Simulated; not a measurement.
Results of a calculation; reference values are marked as such.
All-electron atom: Co9+ in [Ne] 3s2 3p5 3d1 (not the ground configuration).

Code: a radial shooting solver on a logarithmic mesh with Libxc functionals. Model: scalar-relativistic Kohn-Sham, PBEsol, spin-polarised, spherical densities, finite nucleus; open shells are filled with parallel spins first; Fermi nuclear charge, rms radius 3.7875 fm.

Energy parts (eV):
| part | energy |
|---|---|
| total | -37053.006 |
| kinetic | 37548.675 |
| electron-nucleus | -84739.740 |
| Hartree | 11531.803 |
| exchange-correlation | -1393.744 |

Orbitals (lengths in bohr, moments of r in powers of bohr; r(max) is where P^2 peaks; r(90%) holds 90 % of the orbital's charge):
orbital  occ.  eigenvalue (eV)   r(max)  r(90%)
1s up       1        -7811.021  0.03681   0.100
1s down     1        -7810.339  0.03681   0.100
2s up       1        -1125.346   0.2132   0.395
2s down     1        -1123.714   0.2131   0.394
2p up       3        -997.0393   0.1720   0.367
2p down     3        -995.4456   0.1720   0.367
3s up       1        -300.8287   0.6399    1.04
3s down     1        -296.6206   0.6408    1.04
3p up       3        -262.3518   0.6365    1.07
3p down     2        -258.1810   0.6377    1.07
3d up       1        -202.3900   0.5635    1.09
3d down     0        -198.3149   0.5644    1.10

The highest occupied level is 3d up at -202.39 eV. The spin density at the nucleus is -0.675 e/bohr^3 (1s -0.859, 2s -1.102, 3s 1.286). Spin moment in Bohr magnetons: 2.

Time and hardware: the run behind this needed 0.09 s on one thread (processor not recorded).
